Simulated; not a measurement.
`[SiH3][CH](S)[SbH2]` + NH₃ → `[NH2][SbH2]` + `[SiH3]CS`  (ligand exchange at the Sb–C bond)

Computed with an electronic-structure code on PBE0-D4/def2-TZVP structures; ΔE is electronic, products minus reactants. CCSD(T)/CBS adds triple-zeta CCSD(T) − MP2 to the extrapolated MP2 energy (def2 sets, frozen cores). This one scheme is used for every species. Functionals use def2-TZVPP. Elements past krypton have def2 core potentials. For Sb outer-core shells are correlated without core-valence functions, which leaves a few kJ/mol of doubt a bond. Each species was taken in one conformer, which may not be the lowest.

`[SiH3][CH](S)[SbH2]`:

Cartesian coordinates in Å:
```
Si -0.215 1.677 -0.117
C 0.570 -0.031 -0.041
S 0.728 -0.499 1.691
Sb -0.593 -1.386 -1.294
H -0.072 2.204 -1.501
H 0.450 2.606 0.834
H -1.658 1.577 0.224
H 1.555 0.017 -0.516
H 0.818 -1.831 1.538
H 0.236 -2.764 -0.701
H -1.818 -1.569 -0.119
```

NH₃:

Cartesian coordinates in Å:
```
N 0.018 -0.280 0.022
H -0.566 0.117 0.748
H 0.926 0.161 0.096
H -0.379 0.002 -0.866
```

`[NH2][SbH2]`:

Z-matrix (Å, degrees):
```
N
Sb 1 2.036
H 1 1.012 2 114.0
H 1 1.012 2 111.2 3 122.4
H 2 1.710 1 93.5 3 63.2
H 2 1.724 1 99.5 3 -27.6
```

`[SiH3]CS`:

Cartesian coordinates in Å:
```
Si -0.003 -0.799 -0.727
C 0.569 0.595 0.394
S -0.621 0.903 1.727
H -0.106 -2.059 0.050
H 0.949 -0.989 -1.857
H -1.339 -0.452 -1.281
H 1.494 0.301 0.894
H 0.777 1.514 -0.159
H -1.720 0.985 0.959
```

Task: Is it downhill or uphill in electronic energy at CCSD(T)/CBS, and by how much? (Estimate.)

Result: the program gave: Uphill: ΔE = +10.5 kJ/mol.

Task: What do these levels give: BLYP-D4, r2SCAN-D4, CAM-B3LYP-D4, ωB97X-V, HF/def2-SVP, MP2/def2-QZVPP? (Estimate.)

Result: the program gave: BLYP-D4 1.0, r2SCAN-D4 1.0, CAM-B3LYP-D4 -4.3, ωB97X-V -2.5, HF/def2-SVP -11.5, MP2/def2-QZVPP 17.3 kJ/mol.

Largest T1 diagnostic among the species: 0.013.

In def2-TZVPP, CCSD(T) changes the Hartree–Fock value by +27.0 kJ/mol (the triples alone add +4.3 kJ/mol) and MP2 changes it by +35.3 kJ/mol. Leaving LDA and LC-ωPBE aside and taking each functional with its dispersion term where it has one, the values, not all of them listed here, spread over 11.1 kJ/mol, from B97M-V to PBE-QIDH. LDA lies +9.9 kJ/mol from PBE without D4.

Wall times of runs on species here (4 to 11 atoms): BLYP-D4/def2-TZVPP single point (4 runs), 0.46 to 2.9 s each; PBE0-D4/def2-TZVPP single point (4 runs), 0.46 to 4.7 s each; B3LYP-D4/def2-TZVPP single point (4 runs), 0.83 to 7.5 s each; B97M-V/def2-TZVPP single point (4 runs), 1.2 to 16 s each; PBE0-D4/def2-TZVP relaxation (4 runs), 2.4 to 47 s each; PBE0-D4/def2-TZVP vibrational analysis (4 runs), 7.5 s to 3.7 min each. They ran on 2 to 4 threads of various AMD EPYC, Arm Neoverse and Intel Xeon processors. The hosts were shared, so the times are rough. The program was a development build.
